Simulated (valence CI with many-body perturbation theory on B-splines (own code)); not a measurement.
Missing levels of Db⁹²⁺

Computed by configuration interaction combined with many-body perturbation theory (CI+MBPT): three valence electrons over a frozen Dirac-Fock core [Ne], radial functions for each j: 11 s, 11 p, 10 d, 8 f, 5 g, 2 h, with the one-electron correlation potential Σ1 (screened to all orders), the two-electron term Σ2, the three-electron term Σ3, Breit, model QED; selected single and double excitations, second order for the rest, scaled by the run's own slope (own B-spline code, finite nucleus).

The last digits are not significant, and no measured levels were compared; by estimate large intervals hold to a few tenths of a per cent, small ones and those within an open d or f shell to about a per cent.

```csv
Level,E (eV)
(3s^2 3p1/2) J=1/2,0.0
(3s 3p1/2^2) J=1/2,304.2
(3s^2 3p3/2) J=3/2,2108.9
(3s 3p1/2 3p3/2) J=3/2 [a],2360.4
(3s 3p1/2 3p3/2) J=5/2,2390.3
(3s 3p1/2 3p3/2) J=3/2 [b],?
(3s 3p1/2 3p3/2) J=1/2,2437.9
(3s^2 3d3/2) J=3/2,?
(3s 3p1/2 3d3/2) J=3/2 [a],2686.0
(3s 3p1/2 3d3/2) J=5/2,?
(3p1/2^2 3p3/2) J=3/2,?
(3s 3p1/2 3d3/2) J=1/2,?
(3s 3p1/2 3d3/2) J=3/2 [b],?
(3s^2 3d5/2) J=5/2,2870.4
(3p1/2^2 3d3/2) J=3/2,3051.0
(3s 3p1/2 3d5/2) J=5/2 [a],3127.7
(3s 3p1/2 3d5/2) J=7/2,3153.0
(3s 3p1/2 3d5/2) J=5/2 [b],3169.5
(3s 3p1/2 3d5/2) J=3/2,3173.6
(3p1/2^2 3d5/2) J=5/2,3487.7
```

Levels are named by their leading jj configuration (3d3/2^4 stands for four electrons in 3d with j = 3/2), which in mixed levels can hold well under half, so a name can repeat and another be missing. Letters in brackets count levels of one name in rising energy.

**Question.** The levels stand in rising order. What does the calculation give for the missing energies?

**Answer.** (3s 3p1/2 3p3/2) J=3/2 [b] 2411.7; (3s^2 3d3/2) J=3/2 2487.9; (3s 3p1/2 3d3/2) J=5/2 2718.3; (3p1/2^2 3p3/2) J=3/2 2722.4; (3s 3p1/2 3d3/2) J=1/2 2765.2; (3s 3p1/2 3d3/2) J=3/2 [b] 2789.3.

Timing: the run behind this needed 81 s of wall time on one thread of Intel Xeon Platinum 8559C (Emerald Rapids). The host was shared with other jobs.
